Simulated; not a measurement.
Results of a calculation; reference values are marked as such.
Species: Md9+. Configuration: [Rn] 5f6. Level of theory: scalar-relativistic Kohn-Sham, PBE, spin-polarised, spherical densities, point nucleus; open shells are filled with parallel spins first (spin-orbit coupling, left out, can overturn this in heavy ions) (a radial shooting solver on a logarithmic mesh with Libxc functionals).

Unscreened Slater integrals over Kohn-Sham orbitals (eV). They are taken over the spin-up orbitals.

integral    value
F0(6p,6p)  18.686
F2(6p,6p)  10.326
F0(6p,5f)  21.408
F2(6p,5f)  9.2779
G2(6p,5f)  4.8046
G4(6p,5f)  3.8385
F0(6p,6s)  20.022
G1(6p,6s)  12.523
F0(6p,5d)  22.372
F2(6p,5d)  8.1041
G1(6p,5d)  2.3065
G3(6p,5d)  2.2925
F0(5f,5f)  27.897
F2(5f,5f)  14.373
F4(5f,5f)  9.6066
F6(5f,5f)  7.1426
F0(5f,6s)  24.000
G3(5f,6s)  6.6420
F0(5f,5d)  30.584
F2(5f,5d)  15.484
F4(5f,5d)  10.314
G1(5f,5d)  19.058
G3(5f,5d)  11.973
G5(5f,5d)  8.6273
F0(6s,6s)  21.898
F0(6s,5d)  25.421
G2(6s,5d)  4.4953
F0(5d,5d)  34.340
F2(5d,5d)  18.217
F4(5d,5d)  12.488

Derived for the open shells (J is the average intra-shell exchange parameter used in DFT+U). 5f: F4/F2 = 0.668, F6/F2 = 0.497, J = (286 F2 + 195 F4 + 250 F6)/6435 = 1.207 eV.

The run behind this took 0.35 s on one thread (processor not recorded).
